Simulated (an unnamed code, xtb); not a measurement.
Species: C4H11N (charge 0, singlet). SMILES: CC(C)CN

Atoms: C1, C2, C3, C4, N5, H6, H7, H8, H9, H10, H11, H12, H13, H14, H15, H16. Bonds: C1-C2, C1-H6, C1-H7, C1-H8, C2-C3, C2-C4, C2-H9, C3-H10, C3-H11, C3-H12, C4-N5, C4-H13, C4-H14, N5-H15, N5-H16.

Optimised bond lengths (Å) and angles (degrees) at several levels: GFN-FF with xtb; GFN2-xTB with xtb; HF/def2-TZVP with the unnamed code; PBE/def2-TZVP with the unnamed code; r2SCAN/def2-TZVP with the unnamed code.

| coordinate | GFN-FF | GFN2-xTB | HF/def2-TZVP | PBE/def2-TZVP | r2SCAN/def2-TZVP |
|---|---|---|---|---|---|
| C1-C2 | 1.527 | 1.526 | 1.527 | 1.531 | 1.525 |
| C1-H6 | 1.091 | 1.086 | 1.081 | 1.098 | 1.091 |
| C1-H7 | 1.090 | 1.088 | 1.087 | 1.103 | 1.096 |
| C1-H8 | 1.091 | 1.088 | 1.085 | 1.100 | 1.093 |
| C2-C3 | 1.529 | 1.526 | 1.528 | 1.531 | 1.525 |
| C2-C4 | 1.536 | 1.532 | 1.529 | 1.535 | 1.528 |
| C2-H9 | 1.105 | 1.097 | 1.090 | 1.108 | 1.101 |
| C4-N5 | 1.453 | 1.455 | 1.454 | 1.469 | 1.464 |
| C2-C1-H6 | 111.3 | 109.7 | 111.3 | 110.8 | 111.0 |
| C2-C1-H7 | 110.6 | 110.2 | 110.6 | 110.4 | 110.2 |
| C2-C1-H8 | 111.6 | 110.6 | 110.8 | 111.3 | 111.1 |
| H6-C1-H7 | 107.4 | 108.5 | 107.9 | 107.9 | 107.9 |
| H6-C1-H8 | 108.1 | 109.2 | 108.5 | 108.8 | 108.8 |
